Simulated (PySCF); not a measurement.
Structure problem from calculated spectra and properties.

Formula: C4H10FPSi2.

| Item | Value |
| --- | --- |
| Rotational structure | rotational constants A, B, C: 4.465, 0.316, 0.302 GHz [GFN2-xTB] |
| NMR, other nuclei | isotropic shieldings of nuclei other than C and H, by class: 420 (1 F), 400 (1 Si), 421 (1 Si), 628 (1 P) ppm [GIAO PBE0/pcSseg-1] |
| 13C NMR | chemical shifts (computed TMS as zero) by class: 112.4 (1 C), 94.8 (1 C), 73.9 (1 C), -4.5 (1 C) ppm [GIAO PBE0/pcSseg-1] |
| Dipole | 2.19 D [PBE0/pcSseg-1] |
| 1H NMR | chemical shifts (computed TMS as zero) by class: 5.37 (2 H), 4.76 (2 H), 4.37 (2 H), 0.54 (1 H), 0.38 (3 H) ppm [GIAO PBE0/pcSseg-1] |

Gas-phase values; electronic properties from PySCF, density fitting. Levels stand in brackets. The structure is a single GFN2-xTB conformer in the gas phase; no vibrational or solvent corrections. NMR values are class means; diastereotopic atoms form classes of their own.

Question: Give a SMILES that accounts for the data.

Answer: Numbering: `[CH3:1][SiH2:2][PH:3][SiH2:4][C:5]#[C:6][CH2:7][F:8]`. 4 carbons fall into 4 classes; from least to most shielded: alkyne carbon [C6] (112.4 ppm), alkyne carbon [C5] (94.8 ppm), sp3 C–F carbon [C7] (73.9 ppm), Si-methyl carbon [C1] (-4.5 ppm). Hydrogen classes from least to most shielded: 2 H on an sp3 C–F carbon, C7 (5.37 ppm), 2 H on an SiH2 silicon, Si4 (4.76 ppm), 2 H on an SiH2 silicon, Si2 (4.37 ppm), 1 H on a three-coordinate phosphorus, P3 (0.54 ppm), 3 H on an Si-methyl carbon, C1 (0.38 ppm). The other shieldings belong to: 420 ppm, alkyl fluorine [F8]; 400 ppm, SiH2 silicon [Si2]; 421 ppm, SiH2 silicon [Si4]; 628 ppm, three-coordinate phosphorus [P3]. The optimised geometry has point group C1 and is an asymmetric top. Structure: `C[SiH2]P[SiH2]C#CCF`. Computed isomers that give other values at the same levels: `C[SiH2][C@H](F)C#C[SiH2]P` (13C chemical shifts (computed TMS as zero) by class: 115.7 (1 C), 97.5 (1 C), 80.3 (1 C), -8.3 (1 C) ppm). The assignments are read from this structure; whether some other isomer fits the data as well wasn't checked.

Shape of the structure used: `[CH3:1][SiH2:2][PH:3][SiH2:4][C:5]#[C:6][CH2:7][F:8]`: C1–Si2–P3–Si4 169°, Si2–P3–Si4–C5 -168°.

Of two timed runs behind this (PBE0/pcSseg-1 NMR shielding; inputs of 18 atoms), the shorter took 47 s of wall time and the longer 70 s, on one thread of Arm Neoverse N1 or Arm Neoverse V2. The hosts were shared with other jobs, which can slow a run.
